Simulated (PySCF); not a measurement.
PySCF input (CCSD(T)/cc-pVDZ):

```python
from pyscf import gto, scf, mp, cc as ccmod

mol = gto.M(
    atom='''
    P    -0.04451031   -0.04178901   -0.47896848
    O    -0.07894962    0.02476391    1.00249301
    H     1.29925152    0.42872386   -0.83541683
    ''',
    basis='cc-pvdz',
    charge=0,
    spin=0,
    verbose=4,
)

mf = scf.RHF(mol)
mf.conv_tol = 1e-10
mf.max_cycle = 100
mf.kernel()
mp2 = mp.MP2(mf, frozen=6).run()
cc = ccmod.CCSD(mf, frozen=6)
cc.max_cycle = 100
cc.kernel()
et = cc.ccsd_t()
print(f'E(CCSD(T)) = {cc.e_tot + et:.9f}')
```

End of the output:

```
Extra cycle  E= -416.140991772631  delta_E= -2.73e-12  |g|= 1.3e-06  |ddm|= 2.98e-06
converged SCF energy = -416.140991772631

******** <class 'pyscf.mp.mp2.RMP2'> ********
nocc = 6, nmo = 31
frozen orbitals 6
E(RMP2) = -416.444600053424  E_corr = -0.303608280793699
E(SCS-RMP2) = -416.439577561189  E_corr = -0.298585788558008
E_corr(same-spin) = -0.0758586327628047
E_corr(oppo-spin) = -0.227749648030894

******** <class 'pyscf.cc.ccsd.CCSD'> ********
CC2 = 0
CCSD nocc = 6, nmo = 31
frozen orbitals 6
max_cycle = 100
direct = 0
conv_tol = 1e-07
conv_tol_normt = 1e-05
diis_space = 6
diis_start_cycle = 0
diis_start_energy_diff = 1e+09
Init t2, MP2 energy = -416.444600013799  E_corr(MP2) -0.303608241168156
Init E_corr(CCSD) = -0.303608241168752
cycle = 1  E_corr(CCSD) = -0.302723843326311  dE = 0.000884397842  norm(t1,t2) = 0.0721281
cycle = 2  E_corr(CCSD) = -0.316947711030477  dE = -0.0142238677  norm(t1,t2) = 0.0299917
cycle = 3  E_corr(CCSD) = -0.316556709140817  dE = 0.00039100189  norm(t1,t2) = 0.0169022
cycle = 4  E_corr(CCSD) = -0.319007963924697  dE = -0.00245125478  norm(t1,t2) = 0.00700664
cycle = 5  E_corr(CCSD) = -0.319159519106832  dE = -0.000151555182  norm(t1,t2) = 0.00157747
cycle = 6  E_corr(CCSD) = -0.318986230798966  dE = 0.000173288308  norm(t1,t2) = 0.000561616
cycle = 7  E_corr(CCSD) = -0.318973595407344  dE = 1.26353916e-05  norm(t1,t2) = 0.000183755
cycle = 8  E_corr(CCSD) = -0.318987002441863  dE = -1.34070345e-05  norm(t1,t2) = 8.02893e-05
cycle = 9  E_corr(CCSD) = -0.318982634946196  dE = 4.36749567e-06  norm(t1,t2) = 3.10379e-05
cycle = 10  E_corr(CCSD) = -0.318982608330087  dE = 2.66161088e-08  norm(t1,t2) = 1.16346e-05
cycle = 11  E_corr(CCSD) = -0.318982354670188  dE = 2.53659899e-07  norm(t1,t2) = 3.56555e-06
cycle = 12  E_corr(CCSD) = -0.318982301817102  dE = 5.2853086e-08  norm(t1,t2) = 1.34678e-06
CCSD converged
E(CCSD) = -416.4599740744478  E_corr = -0.3189823018171019
CCSD(T) correction = -0.0111112305562949
E(CCSD(T)) = -416.471085305
```
